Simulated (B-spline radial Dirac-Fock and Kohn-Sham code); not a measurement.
# Electron momentum distribution of Pu⁵⁵⁺: Compton profiles

System: the Pu⁵⁵⁺ ion, configuration [Kr] 4d3.

The computed values come from a radial atomic solver: the impulse approximation on configuration-average Dirac-Fock orbitals. pz is in atomic units of momentum; subshell profiles are per electron, for a selection of subshells; open shells are spread over both j values by their weights.

```
 pz  J total  J 2p3/2   J 4p3/2   J 4d3/2   J 4d5/2
3.1    1.307   0.0148    0.0610    0.0474    0.0483
4.2    1.209   0.0148    0.0534    0.0465    0.0473
5.7    1.050   0.0148    0.0383    0.0429    0.0433
7.8   0.8326   0.0147    0.0182    0.0323    0.0320
 11   0.6037   0.0144   0.00708    0.0137    0.0129
 14   0.4683   0.0138   0.00663   0.00494   0.00466
 20   0.2767   0.0119   0.00289   0.00287   0.00302
 27   0.1526  0.00892  0.000625   0.00204   0.00199
 37  0.07401  0.00505  0.000482  0.000666  0.000590
```

Question: What is the peak value J(0), and which subshell contributes most to it?

Answer: J(0) = 1.426. The 4p3/2 subshell gives the largest part, 18 %.

Mean momentum ⟨p⟩ by subshell (a.u.): 1s1/2 116, 2s1/2 41.3, 2p1/2 53.4, 2p3/2 42.4, 3s1/2 20.8, 3p1/2 24.6, 3p3/2 21.4, 3d3/2 25.6, 3d5/2 24.6, 4s1/2 12.5, 4p1/2 14.1, 4p3/2 12.9, 4d3/2 14.6, 4d5/2 14.2.
